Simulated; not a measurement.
Reaction (substitution at a C–O bond): `C[O][Ga]([SH])[O]C` + `[OH][Ge][OH]` → `C[O][Ge][OH]` + `C[O][Ga]([OH])[SH]`

Isolated molecules relaxed with PBE0-D4/def2-TZVP; ΔE leaves out vibrations. CCSD(T)/CBS adds triple-zeta CCSD(T) − MP2 to the extrapolated MP2 energy (def2 sets, frozen cores). Functionals use def2-TZVPP. For Ga, Ge outer-core shells are correlated without core-valence functions, which leaves a few kJ/mol of doubt a bond. Scalar relativity is left out up to krypton. Each species was taken in one conformer, which may not be the lowest.

`C[O][Ga]([SH])[O]C`:

Cartesian coordinates in Å:
```
C -1.495 -0.074 1.943
O -0.920 -0.301 0.680
Ga 0.596 0.455 0.152
S 1.750 1.786 1.444
O 1.157 0.081 -1.483
C 0.443 -0.781 -2.342
H -2.396 0.541 1.847
H -0.818 0.428 2.647
H -1.783 -1.033 2.386
H 2.692 1.945 0.498
H 1.067 -1.644 -2.598
H 0.198 -0.251 -3.268
H -0.490 -1.152 -1.903
```

`[OH][Ge][OH]`:

Z-matrix (Å, degrees):
```
O
Ge 1 1.790
H 1 0.961 2 118.8
O 2 1.790 1 102.4 3 0.1
H 4 0.961 2 118.8 1 -0.1
```

`C[O][Ge][OH]`:

Z-matrix (Å, degrees):
```
C
O 1 1.412
H 1 1.094 2 109.1
H 1 1.092 2 112.3 3 121.0
H 1 1.094 2 109.1 3 -118.0
Ge 2 1.769 1 128.1 3 -120.1
O 6 1.800 2 97.8 1 0.0
H 7 0.961 6 112.9 2 -179.9
```

`C[O][Ga]([OH])[SH]`:

Cartesian coordinates in Å:
```
C 1.415 -1.019 0.666
O 1.055 0.190 0.045
Ga -0.617 0.615 -0.367
O -0.899 2.189 -1.137
S -2.287 -0.734 0.039
H 1.793 -0.826 1.676
H 0.583 -1.731 0.750
H 2.210 -1.503 0.090
H -0.088 2.689 -1.266
H -3.166 0.131 -0.496
```

```tsv
level	ΔE (kJ/mol)
PBE0	-13.1
SCS-MP2/def2-TZVPP	-13.3
```

Problem. What does CCSD(T)/CBS give? (An estimate is asked.)

Solution. Computed: -13.9 kJ/mol. The listed levels differ from it by 0.8, 0.6 kJ/mol.

Largest T1 diagnostic among the species: 0.015.

In def2-TZVPP, CCSD(T) changes the Hartree–Fock value by −3.8 kJ/mol (the triples alone add −0.9 kJ/mol) and MP2 changes it by −4.7 kJ/mol.

CCSD(T)/CBS has its own doubt, a few kJ/mol and more with outer-core shells, so smaller differences from it don't rank the levels.

Wall times of runs on species here (5 to 13 atoms): PBE0-D4/def2-TZVPP single point (4 runs), 1.4 to 6 s each on 2 threads, plus one NVIDIA H100 GPU for one of the runs; CCSD(T)/def2-TZVPP single point (4 runs), 6 to 18 s each on 2 threads, plus one NVIDIA H100 GPU for 3 of the runs; PBE0-D4/def2-TZVP relaxation (4 runs), 13 to 92 s each on 2 threads, plus one NVIDIA H100 GPU for 2 of the runs; PBE0-D4/def2-TZVP vibrational analysis, 34 s on 2 threads. The processor was AMD EPYC 7R13 (where recorded). Some hosts and some GPUs were shared, so the times are rough. The program was a development build.
